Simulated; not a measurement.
Consider the redistribution: `[NH2][GeH2][SiH2]Cl` + `N[SiH2]CO` → `N[SiH2][GeH2][NH2]` + `OC[SiH2]Cl`.

Isolated molecules relaxed with PBE0-D4/def2-TZVP; ΔE leaves out vibrations. CCSD(T)/CBS adds triple-zeta CCSD(T) − MP2 to the extrapolated MP2 energy (def2 sets, frozen cores). DFT in def2-TZVPP. B3LYP here is the variant with VWN-RPA as its local correlation; programs differ in this. For Ge outer-core shells are correlated without core-valence functions, which leaves a few kJ/mol of doubt a bond. Scalar relativity is left out up to krypton. Each species was taken in one conformer, which may not be the lowest.

Is it downhill or uphill in electronic energy at CCSD(T)/CBS, and by how much? (An estimate is asked.)

The program gave: Nearly level: ΔE = +2.4 kJ/mol.

What do these levels give: r2SCAN-D4, PBE0-D4, B2PLYP, B3LYP, MP2/def2-TZVPP, CCSD(T)/def2-TZVPP? (Best estimate.)

Computed: r2SCAN-D4 1.7, PBE0-D4 2.7, B2PLYP 2.4, B3LYP 2.3, MP2/def2-TZVPP 2.4, CCSD(T)/def2-TZVPP 2.4 kJ/mol.

Largest T1 diagnostic among the species: 0.011.

Wall-clock times of runs on species here (9 to 12 atoms): PBE0-D4/def2-TZVPP single point (4 runs), 3 to 4.1 s each; CCSD(T)/def2-TZVPP single point (4 runs), 1.8 to 7.9 min each. They ran on 2 to 4 threads of Arm Neoverse V1 or Arm Neoverse V2. The hosts were shared with other jobs. The program was a development build.
